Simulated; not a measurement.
A set of 12 reactions (redistribution), with CCSD(T)/CBS values in kJ/mol:

```tsv
reaction	ΔE
`CC1=CC(C)=[O+][B-](C)(O)O1` + `CCBCF` → `CC1=CC(C)=[O+][B-](O)(F)O1` + `CCBCC`	-191.8
`CCC[SiH3]` + `OCB(F)S` → `CCC[SiH2]S` + `OCBF`	10.0
`O[SiH](O)[SiH](O)F` + `CN[Si](F)(F)F` → `O[SiH](O)N[Si](F)(F)F` + `C[SiH](O)F`	-201.2
`BS[SiH2]OC` + `B[NH][AlH2]` → `BN[SiH2]OC` + `B[S][AlH2]`	-15.3
`F[SiH](Cl)O[SiH2]Cl` + `[NH2][Hf]([NH2])([OH])[F]` → `F[SiH](F)O[SiH2]Cl` + `[NH2][Hf]([NH2])([OH])[Cl]`	-46.7
`C[Si](Cl)(Cl)[GeH3]` + `[SiH3][SiH2][GeH2][SiH2][GeH3]` → `C[Si]([SiH3])(Cl)Cl` + `[GeH3][SiH2][GeH2][SiH2][GeH3]`	-0.3
`BS[SiH2]OC` + `O[SiH2][NH][ZnH]` → `CO[SiH2]N[SiH2]O` + `B[S][ZnH]`	-62.9
`C=C[SiH](C)F` + `[SiH3][O][In]([Cl])[O][SiH3]` → `C=C[SiH](C)O[SiH3]` + `[F][In]([Cl])[O][SiH3]`	20.2
`C[Si](Cl)(Cl)[GeH3]` + `O[SiH](O)O[SiH3]` → `O[SiH](O)[O][GeH3]` + `C[Si]([SiH3])(Cl)Cl`	83.8
`C[Si](C)(C)[CH2][Ga]([F])[F]` + `C[O][In]([Cl])[Cl]` → `C[O][Ga]([F])[F]` + `C[Si](C)(C)[CH2][In]([Cl])[Cl]`	-16.6
`C[Si](Cl)(Cl)[GeH3]` + `C[SiH](F)C#N` → `C[Si](Cl)(Cl)C#N` + `C[SiH](F)[GeH3]`	17.3
`C[Si](Cl)(Cl)[GeH3]` + `C[B](C)[AlH2]` → `C[B]([AlH2])[GeH3]` + `C[Si](C)(Cl)Cl`	1.4
```

Program: an electronic-structure code. Geometries: PBE0-D4/def2-TZVP. ΔE: electronic, gas phase. CBS: MP2 limit from def2 TZ/QZ plus the TZ coupled-cluster correction, frozen cores. This one scheme is used for every species. DFT in def2-TZVPP. Elements past krypton have def2 core potentials. For Ga, Ge, Hf, In outer-core shells are correlated without core-valence functions, which leaves a few kJ/mol of doubt a bond. Scalar relativity is left out up to krypton. One conformer a species, not always the lowest.

(1) Give the mean, mean absolute and largest difference (level minus CCSD(T)/CBS, kJ/mol) for: r2SCAN-D4, PBE0-D4, B2PLYP, r2SCAN, HF/def2-TZVPP, MP2/def2-TZVPP, SCS-MP2/def2-TZVPP, CCSD/def2-TZVPP, CCSD(T)/def2-TZVPP, HF/def2-QZVPP, MP2/def2-QZVPP, HF/CBS(def2), MP2/CBS(def2), CCSD/CBS(def2). (An estimate is asked.)

The largest T1 diagnostic in the set is 0.017, for `B[S][ZnH]` (customary mark 0.02).

CCSD(T)/CBS is a level of theory with its own doubt, and the functionals carry their triple-zeta basis error, so these figures describe this set and don't rank the functionals.

Results:

(1) Computed: 
```csv
level,mean,mean absolute,largest
r2SCAN-D4,0.9,3.0,-7.2
PBE0-D4,2.0,4.8,15.2
B2PLYP,0.8,1.8,3.7
r2SCAN,1.0,3.0,6.5
HF/def2-TZVPP,-4.8,5.4,-14.7
MP2/def2-TZVPP,-1.7,3.3,-14.3
SCS-MP2/def2-TZVPP,-1.1,2.5,-12.3
CCSD/def2-TZVPP,-1.5,2.2,-9.0
CCSD(T)/def2-TZVPP,-0.8,1.9,-8.6
HF/def2-QZVPP,-5.2,5.8,-15.8
MP2/def2-QZVPP,-1.3,3.0,-10.0
HF/CBS(def2),-5.2,5.9,-16.0
MP2/CBS(def2),-0.9,2.8,-9.6
CCSD/CBS(def2),-0.7,1.0,-2.7
```

Wall-clock times of runs on species here (6 to 21 atoms): PBE0-D4/def2-TZVPP single point (43 runs), 1.5 to 18 s each on 2 to 4 threads, plus one NVIDIA H100 GPU for 10 of the runs; CCSD(T)/def2-QZVPP single point, 6.5 s on one NVIDIA H100 GPU, with 2 threads; PBE0-D4/def2-TZVP relaxation (43 runs), 8.5 s to 7 min each on 2 to 4 threads, plus one NVIDIA H100 GPU for 13 of the runs; PBE0-D4/def2-TZVP vibrational analysis (29 runs), 48 s to 7.6 min each on 2 to 4 threads, plus one NVIDIA H100 GPU for 3 of the runs. They ran on various AMD EPYC, Arm Neoverse and Intel Xeon processors (where recorded). Some hosts and some GPUs were shared, and the program was a development build.
